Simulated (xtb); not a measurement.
Cl2Lu (SMILES [Cl][Lu][Cl]), doublet, geometry from GFN2-xTB (such geometries of metal compounds can be far from the true shape) (the multiplicity is a formal guess).

Here is a job for xtb.
```
$ xtb mol.xyz --gfn 2 --chrg 0 --uhf 1 --json

# file mol.xyz
3

Lu     0.32942058    -0.02906296     0.40439223
Cl     0.64957434     0.39541055    -1.90993205
Cl    -2.02538970    -0.27402997     0.22099979
```

Q: Give the partial charges in atom order at the level GFN2-xTB run with xtb 6.7.1.

A: Lu1 0.65, Cl2 -0.33, Cl3 -0.33

Q: Estimate the dipole moment that GFN2-xTB returns for this input.

A: 2.76 D

Q: Estimate the total energy that GFN2-xTB returns for this input.

A: -10.1548 Eh
